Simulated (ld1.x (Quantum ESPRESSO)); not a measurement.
# potassium (K): RRKJ pseudisation with revPBE, scalar-relativistic reference atom.

potassium, norm-conserving RRKJ (Kleinman–Bylander form), made with ld1.x (Quantum ESPRESSO) 7.5 (revPBE, scalar-relativistic). Core [Ne], reference 3s2 3p6 3d0 4s0 4p1. Waves: 3s (bound): rc 1.40 bohr; 3d (bound, empty): rc 4.20 bohr; 3p (bound): rc 2.00 bohr. Local part: the p channel. Core correction: Bessel-smoothed model core inside 1.05 bohr.

Occupied shells without a wave of their own: 4p. They enter only through the test configuration that unscreens the potential, and ld1.x also counts them in the model core charge.

All-electron outer shells of the reference configuration (revPBE, scalar-relativistic, ld1.x):

| shell | level (eV) | outermost node (bohr) | outermost maximum (bohr) |
| --- | --- | --- | --- |
| 2s | -355.02 | 0.11 | 0.32 |
| 2p | -281.58 | – | 0.26 |
| 3s | -36.87 | 0.48 | 1.08 |
| 3p | -20.28 | 0.45 | 1.15 |
| 4s | -2.92 | 1.58 | 4.18 |
| 4p | -1.39 | 1.86 | 5.93 |
| 3d | -0.45 | – | 6.64 |

Calculated quality:

* Cutoffs needed: 50 Ry and 60 Ry (the cutoffs (Ry, on a coarse ladder) from which the occupation-weighted sum of valence levels, in a spherical-Bessel basis at the reference potential, stays within 10 and 1 mRy of its value at 400 Ry)
* Ghost test: no extra level below or beside the all-electron valence levels (s, d, p, f tested) (spherical-Bessel basis up to 400 Ry, 20 bohr box)
* Largest excitation error: -197 meV (all-electron minus pseudo) for 3s2 3p6 3d0 4s0 4p0, out of 7 test configurations

ld1.x takes every shell without a wave as core, so the model core holds the 4p electrons as well and exchange and correlation see them twice. This cancels in the reference configuration, but the file is broken for other ones, and its errors say nothing about a proper core correction.

Generation and tests took about 1.5 s on one core of a shared server CPU.
